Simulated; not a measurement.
Problem. The mean radii <r> (bohr) of the occupied orbitals of an atom or ion are listed with their occupations. Calculated with a radial shooting solver on a logarithmic mesh with Libxc functionals: scalar-relativistic Kohn-Sham, PBE, spin-polarised, spherical densities, point nucleus.

| orbital | occ. | <r> |
|---|---|---|
| 1s up | 1 | 0.01299 |
| 1s down | 1 | 0.01299 |
| 2s up | 1 | 0.05451 |
| 2s down | 1 | 0.05451 |
| 2p up | 3 | 0.05132 |
| 2p down | 3 | 0.05132 |
| 3s up | 1 | 0.1408 |
| 3s down | 1 | 0.1408 |
| 3p up | 3 | 0.1459 |
| 3p down | 3 | 0.1459 |
| 3d up | 5 | 0.1329 |
| 3d down | 5 | 0.1329 |
| 4s up | 1 | 0.3038 |
| 4s down | 1 | 0.3038 |
| 4p up | 3 | 0.3288 |
| 4p down | 3 | 0.3288 |
| 4d up | 5 | 0.3405 |
| 4d down | 5 | 0.3405 |
| 4f up | 7 | 0.3338 |
| 4f down | 7 | 0.3337 |
| 5s up | 1 | 0.6254 |
| 5s down | 1 | 0.6242 |
| 5p up | 3 | 0.7051 |
| 5p down | 3 | 0.7034 |
| 5d up | 5 | 0.8172 |
| 5d down | 5 | 0.8153 |
| 6s up | 1 | 1.328 |
| 6s down | 1 | 1.336 |
| 6p up | 3 | 1.592 |
| 6p down | 3 | 1.606 |
| 5f up | 4 | 1.142 |
| 7p up | 2 | 3.523 |

Name the element and its charge. Open shells, if any, are filled with parallel spins first.

Solution. Z = 95, americium, charge +3: Am3+ in [Rn] 5f4 7p2. The 1s radius gives Z: for a bare nucleus <r> = (2 gamma + 1)/(2Z) with gamma = sqrt(1 - (Z/c)^2), 0.01285 bohr for Z = 95, and screening makes it slightly larger (0.01299 here). The occupations add up to 92, and the charge is Z minus that.

Run time: the calculation behind this took 0.31 s of wall time on one thread (processor not recorded).
